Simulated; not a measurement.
Ho XIII, 55 electrons, occupied as [Kr] 4d10 4f7 5s2. Calculated with a radial shooting solver on a logarithmic mesh with Libxc functionals: scalar-relativistic Kohn-Sham, SOGGA, spin-polarised, spherical densities, finite nucleus; open shells are filled with parallel spins first (spin-orbit coupling, left out, can overturn this in heavy ions); Fermi nuclear charge, rms radius 5.2022 fm.

Local quantities along the radius. ELF = 1/(1 + alpha^2) is the electron localisation function; alpha = (tau - tau_W)/tau_unif compares the Pauli kinetic energy density with that of the uniform gas (summed over spins); -r V(r) is the screened charge that the Kohn-Sham potential of spin up presents (atomic units). tau is taken from the large components.

r (bohr),ELF,alpha,-r V(r)
0.001663,0.999,0.02591,66.39
0.002183,0.999,0.02842,66.18
0.002842,0.999,0.03231,65.93
0.003731,0.999,0.03871,65.58
0.004858,0.998,0.04891,65.15
0.006326,0.996,0.06635,64.60
0.008303,0.990,0.09956,63.87
0.01081,0.974,0.1641,62.98
0.01419,0.913,0.3083,61.84
0.01848,0.726,0.6149,60.46
0.02426,0.429,1.155,58.73
0.03158,0.329,1.428,56.70
0.04113,0.484,1.033,54.31
0.05398,0.704,0.6480,51.42
0.07029,0.724,0.6174,48.17
0.09226,0.488,1.024,44.38
0.1201,0.347,1.371,40.35
0.1577,0.596,0.8238,35.99
0.2053,0.737,0.5976,31.66
0.2674,0.464,1.075,27.39
0.3509,0.268,1.651,23.22
0.457,0.656,0.7243,19.59
0.5998,0.714,0.6328,16.50
0.781,0.491,1.019,14.52
1.025,0.271,1.641,13.40
1.335,0.213,1.922,12.80
1.738,0.094,3.110,12.52
2.282,0.006,12.81,12.27
2.971,0.000,159.2,12.07

On this mesh the ELF has minima near r = 0.032, 0.12, 0.31 bohr, which separate the shells, and maxima near 0.062 (0.74), 0.21 (0.74), 0.52 (0.73).

Self-consistent cycle (total energy in hartree, residual of the potential): 1: -12494.24571, 4e+01; 2: -12544.54819, 2e+01; 3: -12566.73083, 2e+00; 4: -12567.29408, 9e-01; 5: -12567.24994, 2e-01; 6: -12567.25288, 4e-02; 7: -12567.25332, 5e-03; 8: -12567.25336, 5e-05; 9: -12567.25336, 9e-05; 10: -12567.25336, 4e-05; 11: -12567.25336, 1e-05; 12: -12567.25336, 1e-07; 13: -12567.25336, 7e-08; 14: -12567.25336, 1e-09.

Run time: the calculation behind this needed 0.31 s of wall time on one thread (processor not recorded).
